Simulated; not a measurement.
All-electron atom: Ni4+ in [Ar] 3d6.

Calculated with a radial shooting solver on a logarithmic mesh with Libxc functionals: Dirac Kohn-Sham, BLYP, spin-unpolarised, spherical densities, finite nucleus; open shells fill j = l - 1/2 first; Fermi nuclear charge, rms radius 3.7757 fm.

Energy parts (Ry):
| part | energy |
|---|---|
| total | -3032.92220 |
| kinetic | 3082.50416 |
| electron-nucleus | -7175.37727 |
| Hartree | 1183.53443 |
| exchange-correlation | -123.58352 |

Orbitals (lengths in bohr, moments of r in powers of bohr; <r^-3> diverges for s and p1/2; r(90%) holds 90 % of the orbital's charge):
orbital,occ.,eigenvalue (Ry),r(90%),<r^2>,<1/r>,<r^-3>
1s1/2,2,-608.3293,0.0966,0.003935,28.09,-
2s1/2,2,-76.92174,0.379,0.07076,6.097,-
2p1/2,2,-67.71678,0.349,0.05583,6.050,-
2p3/2,4,-66.43103,0.354,0.05740,5.924,607.1
3s1/2,2,-12.69597,1.09,0.6109,1.954,-
3p1/2,2,-9.86738,1.15,0.6623,1.836,-
3p3/2,4,-9.69636,1.16,0.6780,1.807,81.35
3d3/2,4,-5.03902,1.40,0.8788,1.526,8.689
3d5/2,2,-5.01707,1.40,0.8858,1.520,8.518

The highest occupied level is 3d5/2 at -68.261 eV. Summed over all electrons, <r^2> = 11.04 bohr^2, which gives a Langevin (diamagnetic) susceptibility term of -8.74 x 10^-6 cm^3/mol. The density falls to 0.001 e/bohr^3 at r = 2.47 bohr. The electron density at the nucleus is 1.961e+04 e/bohr^3.

Timing: the run behind this took 0.1 s on one thread (processor not recorded).
